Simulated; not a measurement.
Q: The mean radii <r> (bohr) of the occupied orbitals of an atom or ion are listed with their occupations. All-electron calculation, Dirac Kohn-Sham, BLYP, spin-unpolarised, spherical densities, finite nucleus; Fermi nuclear charge, rms radius of each element as measured or else 0.836 A^(1/3) + 0.57 fm. Program: a radial shooting solver on a logarithmic mesh with Libxc functionals.

orbital  occ.      <r>
1s1/2       2  0.01281
2s1/2       2  0.05283
2p1/2       2  0.04248
2p3/2       4  0.05321
3s1/2       2   0.1359
3p1/2       2   0.1271
3p3/2       4   0.1452
3d3/2       4   0.1245
3d5/2       6   0.1298
4s1/2       2   0.2707
4p1/2       2   0.2651
4p3/2       2   0.2909

Name the element and its charge. Open shells, if any, fill j = l - 1/2 first.

A: Z = 96, curium, charge +62: Cm62+ in [Ar] 3d10 4s2 4p4. The 1s radius gives Z: for a bare nucleus <r> = (2 gamma + 1)/(2Z) with gamma = sqrt(1 - (Z/c)^2), 0.01264 bohr for Z = 96, and screening makes it slightly larger (0.01281 here). The occupations add up to 34, and the charge is Z minus that.

The run behind this took 0.11 s (wall time) on one thread (processor not recorded).
